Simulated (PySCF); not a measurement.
## Structure revision by computed shifts

A compound C$_{6}$H$_{8}$N$_{2}$ gives the data below (simulated from a calculation) and was assigned the structure `C=C/N=C/C#CCN`.

¹³C{¹H} NMR (computed): δ 145.4 (CH), 134.4 (CH), 128.8 (CH2), 128.4 (CH), 125.3 (CH2), 124.8 (CH).

¹H NMR (600 MHz, computed): δ 6.77 (m, 1H), 6.77 (m, 1H), 6.62 (d, 1H), 6.41 (m, 1H), 5.75 (m, 1H), 5.72 (m, 1H), 5.70 (m, 1H), 5.68 (m, 1H).

PySCF 2.14.0 with density-fitted response routines calculation with geometry from GFN2-xTB and shieldings: GIAO PBE0/pcSseg-1; no solvent, one conformer, non-relativistic Hamiltonian.

δ = σ(ref) − σ, references computed at the same level: ¹H (σref 31.72), ¹³C (σref 186.93) vs TMS.

Problem. Compare with the shifts computed for the proposed structure, pairing carbons in order of shift.

Solution. Atoms are numbered as in `[CH2:1]=[CH:2]/[N:3]=[CH:4]/[C:5]#[C:6][CH2:7][NH2:8]`. Each H is labelled by its parent atom.

| atom | computed for proposal | given list | difference |
| --- | --- | --- | --- |
| C2 | 154.1 | 145.4 | +8.7 |
| C4 | 146.4 | 134.4 | +12.0 |
| C1 | 128.2 | 128.8 | -0.6 |
| C6 | 110.2 | 128.4 | -18.2 |
| C5 | 90.6 | 125.3 | -34.7 |
| C7 | 36.7 | 124.8 | -88.1 |

The rms difference is 39.8 ppm and the largest -88.1 ppm at C7 (propargylic sp3 CH2 bonded to N). The carbon types in order of shift don't match either: CH, CH, CH2, C, C, CH2 for the proposal against CH, CH, CH2, CH, CH2, CH in the data. The proposal doesn't fit.

Problem. Which isomer fits?

Solution. SMILES C=C/C=N\N=C\C=C.

Carbon types of the structure: 4 × CH, 2 × CH2, which accounts for all hydrogens. δC 145.4, 134.4: alkene CH; the olefinic region. δC 128.8, 125.3: terminal =CH2 carbon; an sp2 carbon of a C=C bond. δC 128.4, 124.8: C=N carbon. δH 6.77, 6.41: hydrogen on an alkene CH; attached to an sp2 carbon and in the plane of the double bond.

Other isomers checked: CCc1cnccn1 (rms 58.7 ppm).

The data come from this structure; uniqueness wasn't tested.

Shifts are as computed. Against solution values, carbons near 30 ppm lie about +3 ppm off and those near 130 ppm about +5 ppm. Of 1211 compounds with measured shifts, 218 miss one by over three times the rms of a fit or turn the order of signals round; such compounds aren't used in these exercises. Multiplicities follow the n + 1 count of equivalent neighbours, as no J values were calculated; m marks all less simple cases, F and P coupling included.

Run times: 3 timed runs behind this (PBE0/pcSseg-1 NMR shielding; inputs of 16 atoms) needed 22 s of wall time each, on one thread of Arm Neoverse V1 or Arm Neoverse V2 (where recorded). Some hosts were shared, so the times are rough.
